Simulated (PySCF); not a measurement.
PySCF input (M06-2X/def2-TZVPD):

```python
from pyscf import gto, scf, dft

mol = gto.M(
    atom='''
    S    -0.99245769    0.02474353    0.46498964
    S     0.89364365    0.03051785   -0.48028129
    H     1.58102472   -0.88418214    0.24466650
    ''',
    basis='def2-tzvpd',
    charge=-1,
    spin=0,
    verbose=4,
)

mf = dft.RKS(mol, xc='m062x').density_fit(auxbasis='def2-universal-jkfit')
mf.grids.level = 4
mf.conv_tol = 1e-9
mf.max_cycle = 100
mf.max_memory = 1500
mf.kernel()
if not mf.converged:
    mf = mf.newton()
    mf.kernel(mf.make_rdm1())
mf.analyze()
```

End of the output:

```
Extra cycle  E= -797.019765548603  delta_E= -4.8e-11  |g|= 3.59e-06  |ddm|= 1.6e-05
converged SCF energy = -797.019765548603
**** SCF Summaries ****
Total Energy =                        -797.019765548602777
Nuclear Repulsion Energy =              73.554772395422802
One-electron Energy =                -1255.243408402047635
Two-electron Energy =                  384.668870458022070
Two-electron Coulomb Energy =          436.588485135910901
DFT Exchange-Correlation Energy =      -51.919614677888852
HOMO-LUMO gap [eV] =                     4.473610887012643
**** MO energy ****
MO #1   energy= -89.7160610467755  occ= 2
MO #2   energy= -89.6514769123089  occ= 2
MO #3   energy= -8.07198149967328  occ= 2
MO #4   energy= -8.00777206200507  occ= 2
MO #5   energy= -5.99173695725635  occ= 2
MO #6   energy= -5.98979290462285  occ= 2
MO #7   energy= -5.98678415096796  occ= 2
MO #8   energy= -5.92897263481767  occ= 2
MO #9   energy= -5.92303083942442  occ= 2
MO #10  energy= -5.92257240404685  occ= 2
MO #11  energy= -0.638125829921478 occ= 2
MO #12  energy= -0.473913282814838 occ= 2
MO #13  energy= -0.269699691439733 occ= 2
MO #14  energy= -0.178093381953232 occ= 2
MO #15  energy= -0.153958907418833 occ= 2
MO #16  energy= -0.0657733797222839 occ= 2
MO #17  energy= -0.0361082846534515 occ= 2
MO #18  energy= 0.128293884487238  occ= 0
MO #19  energy= 0.159225208120512  occ= 0
MO #20  energy= 0.167714274104472  occ= 0
MO #21  energy= 0.176981836622852  occ= 0
MO #22  energy= 0.190035707101333  occ= 0
MO #23  energy= 0.198356236219796  occ= 0
MO #24  energy= 0.202958359033772  occ= 0
MO #25  energy= 0.218549922998068  occ= 0
MO #26  energy= 0.273597067788561  occ= 0
MO #27  energy= 0.310672568537644  occ= 0
MO #28  energy= 0.333076787816943  occ= 0
MO #29  energy= 0.34474191016514   occ= 0
MO #30  energy= 0.367624335818677  occ= 0
MO #31  energy= 0.369117053516948  occ= 0
MO #32  energy= 0.382706862179354  occ= 0
MO #33  energy= 0.396930898729908  occ= 0
MO #34  energy= 0.399292584650571  occ= 0
MO #35  energy= 0.406868605397802  occ= 0
MO #36  energy= 0.432273931986027  occ= 0
MO #37  energy= 0.43690064402253   occ= 0
MO #38  energy= 0.452519111719838  occ= 0
MO #39  energy= 0.458733723754792  occ= 0
MO #40  energy= 0.495525327957196  occ= 0
MO #41  energy= 0.595429979713206  occ= 0
MO #42  energy= 0.615963608703716  occ= 0
MO #43  energy= 0.636434795238827  occ= 0
MO #44  energy= 0.672023078169144  occ= 0
MO #45  energy= 0.674108866527736  occ= 0
MO #46  energy= 0.693129383655657  occ= 0
MO #47  energy= 0.704951317278899  occ= 0
MO #48  energy= 0.738060508897885  occ= 0
MO #49  energy= 0.753425411572224  occ= 0
MO #50  energy= 0.773126381888085  occ= 0
MO #51  energy= 0.778622928185084  occ= 0
MO #52  energy= 0.79338700095499   occ= 0
MO #53  energy= 0.837323141414473  occ= 0
MO #54  energy= 0.875146095093943  occ= 0
MO #55  energy= 0.892839489402706  occ= 0
MO #56  energy= 0.897133969598169  occ= 0
MO #57  energy= 0.989943918880883  occ= 0
MO #58  energy= 1.12999804438216   occ= 0
MO #59  energy= 1.34147301769186   occ= 0
MO #60  energy= 1.64721166254696   occ= 0
MO #61  energy= 1.6596339044753    occ= 0
MO #62  energy= 1.73666926342451   occ= 0
MO #63  energy= 1.75222408807513   occ= 0
MO #64  energy= 1.77409344750566   occ= 0
MO #65  energy= 1.78863521229853   occ= 0
MO #66  energy= 1.81710903596205   occ= 0
MO #67  energy= 1.8436369192107    occ= 0
MO #68  energy= 1.85524501632202   occ= 0
MO #69  energy= 1.8640542993733    occ= 0
MO #70  energy= 1.89424820101954   occ= 0
MO #71  energy= 1.89637847809233   occ= 0
MO #72  energy= 1.90249247542045   occ= 0
MO #73  energy= 1.90534450010306   occ= 0
MO #74  energy= 1.90587921055175   occ= 0
MO #75  energy= 1.95176518860745   occ= 0
MO #76  energy= 1.95222559563331   occ= 0
MO #77  energy= 1.97540318595954   occ= 0
MO #78  energy= 2.02615163297934   occ= 0
MO #79  energy= 2.09798137638428   occ= 0
MO #80  energy= 2.10049766465584   occ= 0
MO #81  energy= 2.15018012501536   occ= 0
MO #82  energy= 2.17118971707729   occ= 0
MO #83  energy= 2.17770707561892   occ= 0
MO #84  energy= 2.1959159970352    occ= 0
MO #85  energy= 2.21282980697933   occ= 0
MO #86  energy= 2.35769442433152   occ= 0
MO #87  energy= 2.38720822859991   occ= 0
MO #88  energy= 2.48129778135482   occ= 0
MO #89  energy= 2.58091246352605   occ= 0
MO #90  energy= 2.6029766093203    occ= 0
MO #91  energy= 2.93768823388934   occ= 0
MO #92  energy= 3.15540916138261   occ= 0
MO #93  energy= 3.39249374276348   occ= 0
MO #94  energy= 9.1649866730712    occ= 0
MO #95  energy= 9.21863312277073   occ= 0
MO #96  energy= 9.27191667561962   occ= 0
MO #97  energy= 9.30549914866948   occ= 0
MO #98  energy= 9.36930999377602   occ= 0
MO #99  energy= 9.6053323157878    occ= 0
MO #100 energy= 18.9667099320005   occ= 0
MO #101 energy= 19.4160684568452   occ= 0
 ** Mulliken pop on meta-lowdin orthogonal AOs  **
 ** Mulliken pop  **
pop of  0 S 1s            1.99999
pop of  0 S 2s            1.99974
pop of  0 S 3s            1.89739
pop of  0 S 4s            0.00898
pop of  0 S 5s            0.00112
pop of  0 S 6s            0.00030
pop of  0 S 2px           1.99992
pop of  0 S 2py           1.99997
pop of  0 S 2pz           1.99996
pop of  0 S 3px           1.11388
pop of  0 S 3py           1.94114
pop of  0 S 3pz           1.74576
pop of  0 S 4px           0.00585
pop of  0 S 4py           0.01936
pop of  0 S 4pz           0.01550
pop of  0 S 5px           0.00022
pop of  0 S 5py           0.00059
pop of  0 S 5pz           0.00046
pop of  0 S 6px           0.00027
pop of  0 S 6py           0.00005
pop of  0 S 6pz           0.00010
pop of  0 S 7px           0.00012
pop of  0 S 7py           0.00002
pop of  0 S 7pz           0.00003
pop of  0 S 3dxy          0.00285
pop of  0 S 3dyz          0.00073
pop of  0 S 3dz^2         0.00216
pop of  0 S 3dxz          0.00613
pop of  0 S 3dx2-y2       0.00634
pop of  0 S 4dxy          0.00068
pop of  0 S 4dyz          0.00021
pop of  0 S 4dz^2         0.00039
pop of  0 S 4dxz          0.00032
pop of  0 S 4dx2-y2       0.00024
pop of  0 S 5dxy          0.00216
pop of  0 S 5dyz          0.00049
pop of  0 S 5dz^2         0.00112
pop of  0 S 5dxz          0.00109
pop of  0 S 5dx2-y2       0.00041
pop of  0 S 4f-3          0.00044
pop of  0 S 4f-2          0.00031
pop of  0 S 4f-1          0.00001
pop of  0 S 4f+0          0.00019
pop of  0 S 4f+1          0.00059
pop of  0 S 4f+2          0.00052
pop of  0 S 4f+3          0.00042
pop of  1 S 1s            1.99999
pop of  1 S 2s            1.99973
pop of  1 S 3s            1.73786
pop of  1 S 4s            0.00745
pop of  1 S 5s            0.00181
pop of  1 S 6s            0.00059
pop of  1 S 2px           1.99994
pop of  1 S 2py           1.99996
pop of  1 S 2pz           1.99996
pop of  1 S 3px           1.17909
pop of  1 S 3py           1.62770
pop of  1 S 3pz           1.62487
pop of  1 S 4px           0.00668
pop of  1 S 4py           0.00575
pop of  1 S 4pz           0.00343
pop of  1 S 5px           0.00028
pop of  1 S 5py           0.00013
pop of  1 S 5pz           0.00011
pop of  1 S 6px           0.00013
pop of  1 S 6py           0.00026
pop of  1 S 6pz           0.00030
pop of  1 S 7px           0.00006
pop of  1 S 7py           0.00007
pop of  1 S 7pz           0.00008
pop of  1 S 3dxy          0.01560
pop of  1 S 3dyz          0.00812
pop of  1 S 3dz^2         0.00654
pop of  1 S 3dxz          0.01235
pop of  1 S 3dx2-y2       0.00637
pop of  1 S 4dxy          0.00221
pop of  1 S 4dyz          0.00075
pop of  1 S 4dz^2         0.00100
pop of  1 S 4dxz          0.00125
pop of  1 S 4dx2-y2       0.00073
pop of  1 S 5dxy          0.00314
pop of  1 S 5dyz          0.00051
pop of  1 S 5dz^2         0.00144
pop of  1 S 5dxz          0.00160
pop of  1 S 5dx2-y2       0.00049
pop of  1 S 4f-3          0.00028
pop of  1 S 4f-2          0.00032
pop of  1 S 4f-1          0.00019
pop of  1 S 4f+0          0.00037
pop of  1 S 4f+1          0.00018
pop of  1 S 4f+2          0.00037
pop of  1 S 4f+3          0.00061
pop of  2 H 1s            0.93880
pop of  2 H 2s            0.00670
pop of  2 H 3s            0.00135
pop of  2 H 2px           0.00203
pop of  2 H 2py           0.00361
pop of  2 H 2pz           0.00314
pop of  2 H 3px           0.00195
pop of  2 H 3py           0.00198
pop of  2 H 3pz           0.00126
 ** Mulliken atomic charges  **
charge of    0S =     -0.77852
charge of    1S =     -0.26065
charge of    2H =      0.03917

WARN: System has nonzero charge -1; the dipole moment is origin-dependent.
Location of origin: [0. 0. 0.]

Dipole moment(X, Y, Z, Debye):  2.33593, -0.52522, -0.54970
```

It need not be the lowest isomer of its formula. Whether it binds its extra electron was not tested at this geometry.
